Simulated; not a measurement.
The structure below was handed to an optimiser as a first guess. MgCl2 (intended: SMILES [Cl][Mg][Cl]), every atom displaced at random, sigma 0.20 A.

```xyz
3

Mg     0.1493    -0.0156     0.1768
Cl     1.5883     0.2047    -1.4965
Cl    -1.7376    -0.1891     1.3197
```
Charge 0, spin multiplicity 1.

Problem. Where does a relaxation with PBE0-D3(BJ)/def2-TZVP, restricted as run take it?

Solution. After 5 energy evaluations the energy has fallen by 1.70 kcal/mol and the intended bonds are there. The end point (D∞h): minimum.

Final geometry:
```xyz
3

Mg     0.0000     0.0000     0.0000
Cl     1.6488     0.1952    -1.3960
Cl    -1.6488    -0.1952     1.3960
```

Bonds are judged by distance (1.2 times the sum of covalent radii, 1.32 for bridging hydrogen, 1.5 where pieces are held stiffly; atoms across a flat four-ring of two O, N, S or halogen bridges, and doubly bridged s-block atoms, are not joined).

The first relaxation and Hessian took about 60 core-seconds (a rough figure).
